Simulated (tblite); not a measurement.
C₄H₇FO₂Si.
SMILES with atom numbers: `[F:1][C:2]1=[CH:3][O:4][SiH2:5][O:6][CH2:7][CH2:8]1` (hydrogens: H9 on C3; H10, H11 on Si5; H12, H13 on C7; H14, H15 on C8)

The geometry is computed with GFN2-xTB (gas phase).

(1) List the bond lengths, angles and torsions at this level.

## Answers

(1) 
```tsv
bond	length (Å)	order
F1–C2	1.366	single
C2=C3	1.328	double
C3–O4	1.340	single
O4–Si5	1.638	single
Si5–O6	1.622	single
O6–C7	1.401	single
C7–C8	1.531	single
C2–C8	1.497	single
C3–H9	1.084	single
Si5–H10	1.461	single
Si5–H11	1.449	single
C7–H12, C7–H13	1.095	single
C8–H14, C8–H15	1.093	single
```

Bonds in one row agree within 0.01 Å and their mean is given. Orders are formal, as drawn. A selection of angles:
```tsv
angle	degrees
F1–C2–C3	116.1
F1–C2–C8	113.1
C3–C2–C8	130.7
C2–C3–O4	126.8
C2–C3–H9	119.6
O4–C3–H9	113.6
C3–O4–Si5	133.3
O4–Si5–O6	113.4
O4–Si5–H10	104.4
O4–Si5–H11	106.8
O6–Si5–H10	110.8
O6–Si5–H11	103.9
H10–Si5–H11	117.7
Si5–O6–C7	127.5
O6–C7–C8	111.8
O6–C7–H12	110.4
O6–C7–H13	106.4
C8–C7–H12	110.2
H12–C7–H13	108.7
C7–C8–H14	109.3
C7–C8–H15	107.6
C2–C8–C7	114.2
C2–C8–H14	107.6
C2–C8–H15	109.6
H14–C8–H15	108.3
```

Dihedral angles: F1–C2–C3–O4 180° (antiperiplanar); C2–C3–O4–Si5 22° (synperiplanar); C3–O4–Si5–O6 -16° (synperiplanar); O4–Si5–O6–C7 30°; Si5–O6–C7–C8 -65° (synclinal); O6–C7–C8–C2 76° (synclinal); F1–C2–C8–C7 132° (anticlinal). The mirror-image conformer, all signs reversed, is as good.

Si5 (oxygen-bound silicon) is distorted tetrahedral (angles from 103.9° to 117.7°). The 7-membered ring C2–C3–O4–Si5–O6–C7–C8 has internal angles of 111.8° to 133.3°; it is puckered, 0.21 Å rms from its mean plane, widest ring torsion 76°. The C–O distances run from 1.340 Å (C3–O4, drawn single) to 1.401 Å (O6–C7, drawn single), a spread of 0.061 Å. Of the pairs four or more bonds apart, Si5···H15 is among the closest relative to their van der Waals radii: 3.40 Å, 103 % of the sum of Bondi's values. The C–C distances run from 1.328 Å (C2=C3, drawn double) to 1.531 Å (C7–C8, drawn single), a spread of 0.203 Å.

Point group: C1 (no symmetry element, even within 0.4 Å). Its lowest GFN2-xTB frequency is 10 cm⁻¹, too small to tell a flat minimum from a shallow saddle. The numbers are those of one conformer.

The run took 1.0 s on an Arm Neoverse N1 with one thread, on a shared host. That covers the optimisation of the geometry.
